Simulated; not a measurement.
The same ligand exchange along the group B, Ga, In.

Program: an electronic-structure code. Geometries: PBE0-D4/def2-TZVP. ΔE: electronic, gas phase. CBS: MP2 limit from def2 TZ/QZ plus the TZ coupled-cluster correction, frozen cores. This one scheme is used for every species. Functionals use def2-TZVPP. def2 core potentials past Kr. For Br, Ga, In outer-core shells are correlated without core-valence functions, which leaves a few kJ/mol of doubt a bond. Scalar relativity is left out up to krypton. Each species was taken in one conformer, which may not be the lowest.

```tsv
reaction	B2PLYP (kJ/mol)	CCSD/CBS(def2) (kJ/mol)
`OCBBr` + NH₃ → `NBBr` + CH₃OH	-134	-128
`O[CH2][GaH][Br]` + NH₃ → `[NH2][GaH][Br]` + CH₃OH	-71	-69
`O[CH2][InH][Br]` + NH₃ → `[NH2][InH][Br]` + CH₃OH	-41	-43
```

(1) Give the CCSD(T)/CBS values in the same order. (Best estimate.)

Largest T1 diagnostic: 0.013, for `[NH2][InH][Br]`.

## Answers

(1) The calculation gave: -127, -68, -40 kJ/mol.

Wall-clock times of runs on species here: PBE0-D4/def2-TZVP vibrational analysis (8 runs), 7.5 s to 2.4 min each. They ran on 2 to 4 threads of AMD EPYC 7R13 or Arm Neoverse V1 (where recorded). Some shared hosts; development build.
